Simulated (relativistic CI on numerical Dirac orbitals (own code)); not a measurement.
# Sensitivity of the levels of No⁶²⁺ to α and to the nuclear radius

Computed by Dirac-Coulomb-Breit CI, separate exchange-only KLI orbitals for each configuration, derivatives by finite differences, unscaled Slater integrals, QED left out (own radial code, finite nucleus).

Configuration list (outside the closed core [Ar] 3d10 4s2): 4p6 4d4, 4p6 4d3 4f, 4p5 4d5, 4p6 4d2 4f2, 4p6 4d2 5s2. Levels of other configurations are missing.

With x = (α/α₀)² − 1 an excitation energy changes as ω = ω₀ + qx; K = 2q/ω₀ is the relative enhancement. Terms are leading LS components, so labels can repeat. The field-shift factor is F = δν/δ⟨r²⟩ for the transition from the lowest level.

Lowest level 4p6 4d4 3P_0.

```csv
Level,ω₀ (cm⁻¹),q (cm⁻¹),F (GHz/fm²)
4p6 4d4 5D_1,747138,829700,116
4p6 4d4 3F_4,814491,825400,118
4p6 4d4 5D_2,833053,834000,120
4p6 4d4 3F_3,848405,831800,120
4p6 4d4 5D_2,1536616,1.654e+06,233
4p6 4d4 5D_0,1539835,1.66e+06,234
4p6 4d4 3H_4,1560070,1.657e+06,235
4p6 4d4 5D_3,1568132,1.66e+06,235
4p6 4d4 3H_5,1589850,1.653e+06,235
4p6 4d4 1I_6,1608943,1.651e+06,236
4p6 4d4 3D_1,1615520,1.663e+06,237
4p6 4d4 3F_3,1627314,1.654e+06,237
4p6 4d4 3G_4,1637457,1.656e+06,237
4p6 4d4 3F_2,1643666,1.659e+06,238
4p6 4d4 3F_2,1704713,1.66e+06,240
4p6 4d4 3F_4,1733947,1.661e+06,241
4p6 4d4 1D_2,1802455,1.669e+06,245
4p6 4d4 1S_0,1891143,1.678e+06,249
4p6 4d4 5D_4,2351719,2.487e+06,352
4p6 4d4 5D_3,2355558,2.486e+06,352
4p6 4d4 3D_1,2380670,2.487e+06,353
4p6 4d4 3G_5,2395675,2.487e+06,354
4p6 4d4 3H_6,2400505,2.484e+06,354
```

At this charge energies of transitions that change n are usually good to better than 1 %, and those within a shell (Δn = 0) to a few per cent.

Problem. Which transition from the lowest level has the largest |K|?

Solution. 4p6 4d4 5D_1 at 747138 cm⁻¹, K = 2.22.
